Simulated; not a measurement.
Reaction (redistribution): `[NH]=[Nb]([NH2])([OH])[F]` + `[SiH3]/N=C/Cl` → `[NH]=[Nb]([NH2])([F])[Cl]` + `O/C=N/[SiH3]`

Gas-phase electronic energies from the program, PBE0-D4/def2-TZVP geometries. CCSD(T)/CBS adds triple-zeta CCSD(T) − MP2 to the extrapolated MP2 energy (def2 sets, frozen cores). Double bonds are as drawn, so ΔE can hold a change between cis and trans. Functionals use def2-TZVPP. B3LYP here is the variant with VWN-RPA as its local correlation; programs differ in this. HSE06 is defined as in plane-wave codes. def2 core potentials past Kr. For Nb outer-core shells are correlated without core-valence functions, which leaves a few kJ/mol of doubt a bond. Each species was taken in one conformer, which may not be the lowest.

```tsv
level	ΔE (kcal/mol)	difference from CCSD(T)/CBS
PBE-D4	-17.3	0.6
BLYP-D4	-15.6	2.3
r2SCAN-D4	-18.6	-0.7
B97M-V	-19.7	-1.8
PBE0-D4	-19.1	-1.2
B3LYP-D4	-17.3	0.6
r2SCANh-D4	-19.1	-1.2
r2SCAN0-D4	-19.8	-1.9
HSE06-D4	-19.2	-1.3
BHLYP-D4	-19.4	-1.5
CAM-B3LYP-D4	-17.8	0.1
ωB97X-V	-18.3	-0.4
ωB97M-V	-18.2	-0.3
B2PLYP	-18.3	-0.4
PBE-QIDH	-20.4	-2.5
PBE	-17.3	0.6
revPBE	-16.9	1.0
BLYP	-15.7	2.2
r2SCAN	-18.6	-0.7
PBE0	-19.1	-1.2
B3LYP	-17.4	0.5
r2SCANh	-19.1	-1.2
r2SCAN0	-19.8	-1.9
HSE06	-19.2	-1.3
BHLYP	-19.3	-1.4
CAM-B3LYP	-17.8	0.1
LC-ωPBE	-18.2	-0.3
RPA@PBE/def2-TZVPP	-17.6	0.3
HF/def2-SVP	-24.9	-7.0
MP2/def2-SVP	-22.6	-4.7
CCSD/def2-SVP	-21.1	-3.2
CCSD(T)/def2-SVP	-21.1	-3.2
HF/def2-TZVPP	-21.2	-3.3
SCS-MP2/def2-TZVPP	-19.0	-1.1
CCSD(T)/def2-TZVPP	-18.3	-0.4
HF/def2-QZVPP	-21.2	-3.3
MP2/def2-QZVPP	-19.6	-1.7
HF/CBS(def2)	-21.2	-3.3
MP2/CBS(def2)	-19.4	-1.5
CCSD/CBS(def2)	-17.9	0.0
CCSD(T)/CBS	-17.9	0
```

Largest T1 diagnostic among the species: 0.020, so the coupled-cluster value is less sure than usual.

From PBE to PBE0 (25 % exact exchange), in def2-TZVPP and without D4, ΔE moves by −1.8 kcal/mol. Leaving LDA and LC-ωPBE aside and taking each functional with its dispersion term where it has one, the values spread over 4.9 kcal/mol, from PBE-QIDH to BLYP-D4. LDA lies −1.5 kcal/mol from PBE without D4. In def2-TZVPP, CCSD(T) changes the Hartree–Fock value by +2.9 kcal/mol (the triples alone add +0.0 kcal/mol) and MP2 changes it by +1.4 kcal/mol.

CCSD(T)/CBS has its own doubt, a few kJ/mol and more with outer-core shells, so smaller differences from it don't rank the levels.

Wall times of runs on species here (8 to 9 atoms): BLYP-D4/def2-TZVPP single point (4 runs), 1.8 to 2.5 s each; PBE0-D4/def2-TZVPP single point (4 runs), 2.2 to 2.9 s each; r2SCAN-D4/def2-TZVPP single point (4 runs), 3.3 to 6 s each; CCSD(T)/def2-SVP single point (4 runs), 1.9 to 9.5 s each; MP2/def2-QZVPP single point (4 runs), 14 to 21 s each; CCSD(T)/def2-TZVPP single point (4 runs), 52 s to 3.8 min each. They ran on 2 to 4 threads of Arm Neoverse V1 or Arm Neoverse V2 (where recorded). Some hosts were shared, and the program was a development build.
